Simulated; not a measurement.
The numbers below are computed, except where a source is named.
All-electron atom: As+ in [Ar] 3d10 4s2 4p2 (the NIST ground configuration). Code: a radial shooting solver on a logarithmic mesh with Libxc functionals. Model: Dirac Kohn-Sham, PBE, spin-unpolarised, spherical densities, point nucleus; open shells fill j = l - 1/2 first.

Normalised radial functions P(r) = r R(r) (large component), r in bohr:

r           4s1/2
0.005168   0.0667
0.006784   0.0820
0.008904   0.0988
0.01169    0.1160
0.01522    0.1307
0.01998    0.1400
0.02622    0.1378
0.03442    0.1169
0.04517    0.0704
0.0593    -0.0045
0.07783   -0.1006
0.1022    -0.1933
0.1341    -0.2401
0.176     -0.1928
0.231     -0.0313
0.3032     0.1968
0.398      0.3690
0.5225     0.3485
0.6858     0.0898
0.9001    -0.3090
1.172     -0.6553
1.538     -0.8159
2.019     -0.7311
2.651     -0.4840
3.479     -0.2311
4.567     -0.0757
5.994     -0.0154
7.868     -0.0017

4s1/2: eigenvalue -23.245 eV, 3 radial nodes at r = 0.0585, 0.240, 0.732 bohr, <r> = 1.88 bohr, 90 % of the charge inside 2.79 bohr.

Run time: the calculation behind this took 0.11 s on one thread (processor not recorded).
